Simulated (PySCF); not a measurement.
Screening by computed properties: pick the candidate that meets the target.

Each SMILES stands for a single optimised conformer of the isolated species (atoms past krypton carry core potentials, spin–orbit coupling is left out). Electronic properties by PySCF.

The conformers computed, where there is a choice (atom-mapped SMILES and torsion angles):
- `[CH3:1][C:2]#[C:3][CH2:4][SeH:5]`: H–Se5–C4–C3 -59°
- `[CH:1]#[C:2][CH2:3][Se:4][CH3:5]`: C2–C3–Se4–C5 -59°
- `[F:1][C:2]([F:3])=[C:4]([F:5])[C:6]([F:7])([F:8])[C:9]([F:10])([F:11])[F:12]`: C2–C4–C6–F7 122°, C4–C6–C9–F10 176°

The conformers of `COC1CCCCC1` aren't listed.

(1) Wanted: vertical ionisation energy above 8.2 eV (ΔSCF PBE0/def2-SVPD) and smallest rotational constant below 1.3 GHz (PBE0-D3(BJ)/def2-SVP), at PBE0-D3(BJ)/def2-SVP geometries. Which candidate meets both?
A. `C1=C[Se]CC1`
B. `CC#CC[SeH]`
C. `C#CC[Se]C`
D. `CN1C=CC=C1`

(2) Wanted: static isotropic polarisability between 75 au and 84 au (PBE0/def2-SVPD) and lowest triplet excitation (Tamm–Dancoff) below 4 eV (TDA PBE0/def2-SVPD), at PBE0-D3(BJ)/def2-SVP geometries. Which candidate meets both?
A. `O(C1CCCCC1)C`
B. `CC#CC[SeH]`
C. `C1[Se]CCC=1`
D. `C#CC[Se]C`
E. `[CH3][W]([CH3])([CH3])([CH3])=[O]`
F. `[SiH3][Si]([SiH3])(Cl)Cl`
G. `Cn1cccc1`

(3) Wanted: HOMO energy between -8 eV and -6.4 eV (PBE0/def2-SVPD) and HOMO–LUMO gap above 7.8 eV (PBE0/def2-SVPD), at PBE0-D3(BJ)/def2-SVP geometries. Which candidate meets both?
A. `C#CC[Se]C`
B. `CC#CC[SeH]`
C. `FC(F)=C(F)C(F)(F)C(F)(F)F`
D. `COC1CCCCC1`
E. `Cn1cccc1`
F. `[CH3][W]([CH3])([CH3])([CH3])=[O]`
G. `C1=C[Se]CC1`

(4) Wanted: lowest singlet excitation below 4.3 eV (TDDFT PBE0/def2-SVPD) and electronic spatial extent ⟨r²⟩ about the centre of nuclear charge below 1000 bohr² (PBE0/def2-SVPD), at PBE0-D3(BJ)/def2-SVP geometries. Which candidate meets both?
A. `[Si](Cl)(Cl)([SiH3])[SiH3]`
B. `C1=C[Se]CC1`
C. `CC#CC[SeH]`
D. `c1cccn1C`
E. `C#CC[Se]C`

Answers

(1) B. Computed values:
```
    species  vertical ionisation energy  smallest rotational constant
C1=C[Se]CC1                     7.77 eV                     2.139 GHz
 CN1C=CC=C1                     8.08 eV                     2.580 GHz
  C#CC[Se]C                     8.37 eV                     1.636 GHz
 CC#CC[SeH]                     8.62 eV                     0.976 GHz
```

(2) D. Computed values:
```
                          species  static isotropic polarisability  lowest triplet excitation (Tamm–Dancoff)
                         Cn1cccc1                          65.4 au                                   4.28 eV
                      C1[Se]CCC=1                          72.8 au                                   3.48 eV
                        C#CC[Se]C                          76.4 au                                   3.96 eV
                       CC#CC[SeH]                          80.3 au                                   4.10 eV
                     O(C1CCCCC1)C                          87.3 au                                   6.74 eV
[CH3][W]([CH3])([CH3])([CH3])=[O]                         101.4 au                                   2.51 eV
         [SiH3][Si]([SiH3])(Cl)Cl                         116.6 au                                   4.93 eV
```

(3) D. Computed values:
```
                          species  HOMO energy  HOMO–LUMO gap
        FC(F)=C(F)C(F)(F)C(F)(F)F     -8.46 eV        7.61 eV
[CH3][W]([CH3])([CH3])([CH3])=[O]     -7.46 eV        4.53 eV
                       COC1CCCCC1     -7.23 eV        7.96 eV
                       CC#CC[SeH]     -6.56 eV        6.18 eV
                        C#CC[Se]C     -6.27 eV        5.98 eV
                         Cn1cccc1     -6.07 eV        6.80 eV
                      C1=C[Se]CC1     -5.76 eV        5.63 eV
```

(4) B. Computed values:
```
                   species  lowest singlet excitation  electronic spatial extent ⟨r²⟩ about the centre of nuclear charge
               C1=C[Se]CC1                    4.16 eV                                                          577 bohr²
                 C#CC[Se]C                    4.49 eV                                                          728 bohr²
                CC#CC[SeH]                    4.64 eV                                                         1098 bohr²
[Si](Cl)(Cl)([SiH3])[SiH3]                    5.56 eV                                                         1441 bohr²
                  c1cccn1C                    5.74 eV                                                          511 bohr²
```

Wall times: PBE0-D3(BJ)/def2-SVP geometry optimisation (4 runs, 11 to 13 atoms), 24 to 65 s each; TDDFT PBE0/def2-SVPD (8 runs, 11 to 22 atoms), 32 s to 2.9 min each. They ran on one thread of various AMD EPYC, Arm Neoverse and Intel Xeon processors (where recorded). The times give a sense of scale, and aren't a controlled comparison. Some hosts were shared with other jobs, which can slow a run.
